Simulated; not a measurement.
All-electron atom: neutral darmstadtium in [Rn] 5f14 6d8 7s1 7d1 (a chosen configuration; the ground configuration is not known). Method: scalar-relativistic Kohn-Sham, PBE, spin-unpolarised, spherical densities, point nucleus; computed with a radial shooting solver on a logarithmic mesh with Libxc functionals.

Local quantities along the radius. ELF = 1/(1 + alpha^2) is the electron localisation function; alpha = (tau - tau_W)/tau_unif compares the Pauli kinetic energy density with that of the uniform gas; r v_xc is r times the local exchange-correlation potential (hartree bohr); -r V(r) is the screened charge that the Kohn-Sham potential presents (atomic units); 4 pi r^2 rho is in e/bohr. tau is taken from the large components.

| r (bohr) | ELF | alpha | r v_xc | -r V(r) | 4 pi r^2 rho |
|---|---|---|---|---|---|
| 0.0006515 | 1.000 | 0.01242 | -0.1815 | 109.5 | 41.41 |
| 0.0007831 | 1.000 | 0.01424 | -0.1943 | 109.4 | 50.00 |
| 0.0009338 | 1.000 | 0.01640 | -0.2086 | 109.2 | 59.52 |
| 0.001114 | 1.000 | 0.01912 | -0.2250 | 109.0 | 70.37 |
| 0.001328 | 0.999 | 0.02260 | -0.2436 | 108.8 | 82.54 |
| 0.001596 | 0.999 | 0.02741 | -0.2656 | 108.6 | 96.51 |
| 0.001903 | 0.999 | 0.03363 | -0.2887 | 108.3 | 110.8 |
| 0.002269 | 0.998 | 0.04221 | -0.3136 | 108.0 | 125.4 |
| 0.002706 | 0.997 | 0.05440 | -0.3400 | 107.6 | 139.7 |
| 0.003253 | 0.995 | 0.07326 | -0.3684 | 107.2 | 153.3 |
| 0.003879 | 0.990 | 0.1009 | -0.3954 | 106.6 | 163.7 |
| 0.004625 | 0.980 | 0.1443 | -0.4213 | 106.0 | 170.5 |
| 0.005515 | 0.956 | 0.2146 | -0.4449 | 105.3 | 172.6 |
| 0.00663 | 0.898 | 0.3375 | -0.4661 | 104.4 | 169.6 |
| 0.007905 | 0.780 | 0.5310 | -0.4825 | 103.5 | 162.3 |
| 0.009427 | 0.597 | 0.8219 | -0.4956 | 102.4 | 153.1 |
| 0.01124 | 0.422 | 1.171 | -0.5068 | 101.1 | 145.7 |
| 0.01351 | 0.335 | 1.410 | -0.5232 | 99.54 | 144.7 |
| 0.01611 | 0.362 | 1.327 | -0.5633 | 97.87 | 154.1 |
| 0.01921 | 0.486 | 1.029 | -0.6376 | 95.99 | 174.2 |
| 0.02291 | 0.640 | 0.7503 | -0.7263 | 93.86 | 200.1 |
| 0.02732 | 0.738 | 0.5966 | -0.8056 | 91.45 | 222.0 |
| 0.03284 | 0.748 | 0.5801 | -0.8631 | 88.62 | 229.2 |
| 0.03916 | 0.656 | 0.7245 | -0.8865 | 85.58 | 216.8 |
| 0.04669 | 0.472 | 1.057 | -0.8848 | 82.22 | 194.5 |
| 0.05568 | 0.350 | 1.361 | -0.8905 | 78.53 | 181.1 |
| 0.06692 | 0.418 | 1.180 | -0.9820 | 74.36 | 191.6 |
| 0.0798 | 0.599 | 0.8182 | -1.128 | 70.08 | 216.7 |
| 0.09516 | 0.695 | 0.6622 | -1.230 | 65.49 | 227.6 |
| 0.1135 | 0.624 | 0.7771 | -1.244 | 60.63 | 205.7 |
| 0.1364 | 0.402 | 1.219 | -1.190 | 55.31 | 167.1 |
| 0.1626 | 0.351 | 1.359 | -1.210 | 50.10 | 153.8 |
| 0.1939 | 0.549 | 0.9069 | -1.394 | 44.91 | 169.1 |
| 0.2313 | 0.698 | 0.6585 | -1.526 | 39.74 | 174.5 |
| 0.278 | 0.642 | 0.7468 | -1.491 | 34.51 | 140.1 |
| 0.3315 | 0.392 | 1.246 | -1.330 | 29.73 | 93.44 |
| 0.3953 | 0.304 | 1.512 | -1.253 | 25.21 | 70.80 |
| 0.4713 | 0.532 | 0.9385 | -1.425 | 21.07 | 71.38 |
| 0.5665 | 0.650 | 0.7345 | -1.528 | 16.98 | 69.32 |
| 0.6756 | 0.576 | 0.8574 | -1.491 | 13.49 | 55.38 |
| 0.8056 | 0.467 | 1.068 | -1.395 | 10.53 | 39.23 |
| 0.9606 | 0.449 | 1.107 | -1.327 | 8.127 | 27.80 |
| 1.145 | 0.508 | 0.9840 | -1.290 | 6.213 | 20.25 |
| 1.377 | 0.534 | 0.9340 | -1.233 | 4.649 | 14.11 |
| 1.642 | 0.492 | 1.016 | -1.152 | 3.518 | 9.391 |
| 1.958 | 0.426 | 1.162 | -1.059 | 2.698 | 5.888 |
| 2.334 | 0.357 | 1.343 | -0.9525 | 2.118 | 3.434 |
| 2.806 | 0.263 | 1.675 | -0.8086 | 1.674 | 1.731 |
| 3.346 | 0.142 | 2.457 | -0.6541 | 1.350 | 0.7644 |
| 3.99 | 0.035 | 5.244 | -0.5487 | 1.131 | 0.2874 |
| 4.758 | 0.004 | 16.68 | -0.4920 | 0.9818 | 0.1095 |
| 5.719 | 0.003 | 19.84 | -0.2869 | 0.6810 | 0.07124 |
| 6.819 | 0.011 | 9.443 | -0.4928 | 0.7921 | 0.08559 |
| 8.132 | 0.024 | 6.357 | -0.5560 | 0.7622 | 0.1056 |
| 9.697 | 0.034 | 5.336 | -0.6196 | 0.7436 | 0.1125 |
| 11.66 | 0.034 | 5.311 | -0.6799 | 0.7400 | 0.09408 |
| 13.9 | 0.022 | 6.672 | -0.5381 | 0.5621 | 0.05604 |
| 16.57 | 0.009 | 10.45 | -0.4381 | 0.4456 | 0.02399 |
| 19.76 | 0.002 | 20.41 | -0.3567 | 0.3584 | 0.007365 |
| 23.75 | 0.000 | 54.68 | -0.2378 | 0.2380 | 0.001397 |
| 28.33 | 0.000 | 191.2 | -0.1305 | 0.1305 | 0.0001792 |

On this mesh the ELF has minima near r = 0.014, 0.056, 0.16, 0.40, 0.96 bohr, which separate the shells, and maxima near 0.033 (0.75), 0.095 (0.70), 0.23 (0.70), 0.57 (0.65), 1.4 (0.53).

Time and hardware: the calculation behind this needed 0.24 s of wall time on one thread of Arm Neoverse V2. The host was shared, so the time is rough.
